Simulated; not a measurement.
A set of 12 reactions (group exchange), with CCSD(T)/CBS values in kJ/mol:

| reaction | ΔE |
| --- | --- |
| `[F][Ga]([F])[NH][GaH2]` + `N=C(Br)I` → `[F][Ga]([F])[Br]` + `N=C(I)[NH][GaH2]` | -98.9 |
| `[NH2][Ga]([SiH3])[BH]F` + `C#COC` → `C#[C][Ga]([NH2])[SiH3]` + `COBF` | -311.3 |
| `BC(Cl)BN` + `C[SiH2]Cl` → `NBC[SiH2]Cl` + `BCCl` | 0.8 |
| `C/N=C/OC` + `[CH2]1[O][SbH]1` → `C[CH]1[O][SbH]1` + `COC=N` | -45.3 |
| `OC[Te][SiH2]F` + `COC` → `C[Te]CO` + `CO[SiH2]F` | -108.5 |
| `BCC(Cl)Cl` + `[CH3][GaH][CH3]` → `B[CH2][GaH][CH3]` + `CC(Cl)Cl` | -41.1 |
| `C=[C](F)[GaH][AlH2]` + `[CH3][GeH3]` → `[AlH2][CH2][GeH3]` + `C=[C](F)[GaH2]` | 18.7 |
| `CCOC[SiH3]` + `N[SiH](O)CCl` → `O[SiH]([SiH3])CCl` + `CCOCN` | 99.2 |
| `C[B]([GaH2])BF` + CH₄ → `C[B](C)[GaH2]` + `BF` | -11.2 |
| `FC(Cl)O[SiH3]` + `C=NBF` → `C=NB(F)[SiH3]` + `OC(F)Cl` | 95.8 |
| `[CH3][In]([CH3])[O][SiH3]` + `FC(F)F` → `[CH3][In]([F])[O][SiH3]` + `CC(F)F` | -89.3 |
| `[SiH3]B(S)SS` + BH₃ → `BB([SiH3])S` + `SS` | 72.8 |

Computed with an electronic-structure code on PBE0-D4/def2-TZVP structures; ΔE is electronic, products minus reactants. CCSD(T)/CBS is the MP2 limit (def2-TZVPP, def2-QZVPP) plus CCSD(T) − MP2 in def2-TZVPP, frozen cores. This one scheme is used for every species. Functionals use def2-TZVPP. B3LYP here is the variant with VWN-RPA as its local correlation; programs differ in this. def2 core potentials past Kr. For Br, Ga, Ge, I, In, Sb, Te outer-core shells are correlated without core-valence functions, which leaves a few kJ/mol of doubt a bond. Scalar relativity is left out up to krypton. One conformer a species, not always the lowest.

Question: Give the mean, mean absolute and largest difference (level minus CCSD(T)/CBS, kJ/mol) for: r2SCAN-D4, B3LYP-D4, ωB97M-V, B2PLYP, PBE, r2SCAN, PBE0, B3LYP, SCS-MP2/def2-TZVPP, CCSD(T)/def2-TZVPP, HF/def2-QZVPP, HF/CBS(def2), MP2/CBS(def2), CCSD/CBS(def2). (Best estimate.)

Answer: Computed: 
| level | mean | mean absolute | largest |
| --- | --- | --- | --- |
| r2SCAN-D4 | 0.8 | 7.0 | 14.0 |
| B3LYP-D4 | 2.1 | 5.2 | 17.0 |
| ωB97M-V | 0.8 | 4.2 | -11.6 |
| B2PLYP | 0.8 | 2.8 | -5.6 |
| PBE | 2.2 | 15.0 | 36.7 |
| r2SCAN | 0.6 | 7.3 | 14.2 |
| PBE0 | 0.7 | 11.9 | 25.2 |
| B3LYP | 1.2 | 7.2 | 18.1 |
| SCS-MP2/def2-TZVPP | 1.0 | 4.6 | 9.7 |
| CCSD(T)/def2-TZVPP | 0.7 | 2.0 | 12.5 |
| HF/def2-QZVPP | -2.6 | 9.6 | -32.4 |
| HF/CBS(def2) | -2.6 | 9.7 | -32.3 |
| MP2/CBS(def2) | 0.1 | 5.3 | 13.1 |
| CCSD/CBS(def2) | -0.5 | 1.9 | -4.9 |

The largest T1 diagnostic in the set is 0.016, for `[CH2]1[O][SbH]1` (customary mark 0.02).

CCSD(T)/CBS is a level of theory with its own doubt, and the functionals carry their triple-zeta basis error, so these figures describe this set and don't rank the functionals.

Wall-clock times of runs on species here (4 to 15 atoms): PBE0-D4/def2-TZVPP single point (48 runs), 0.25 to 9.5 s each on 2 to 4 threads, plus one NVIDIA H100 GPU for one of the runs; B97M-V/def2-TZVPP single point (42 runs), 1 to 21 s each on 2 to 4 threads, plus one NVIDIA H100 GPU for one of the runs; MP2/def2-QZVPP single point (42 runs), 4.7 to 39 s each on 2 to 4 threads, plus one NVIDIA H100 GPU for 3 of the runs; PBE0-D4/def2-TZVP vibrational analysis (41 runs), 1.7 s to 4.3 min each on 2 to 4 threads, plus one NVIDIA H100 GPU for 3 of the runs. They ran on various AMD EPYC, Arm Neoverse and Intel Xeon processors (where recorded). Some hosts and some GPUs were shared, so the times are rough. The program was a development build.
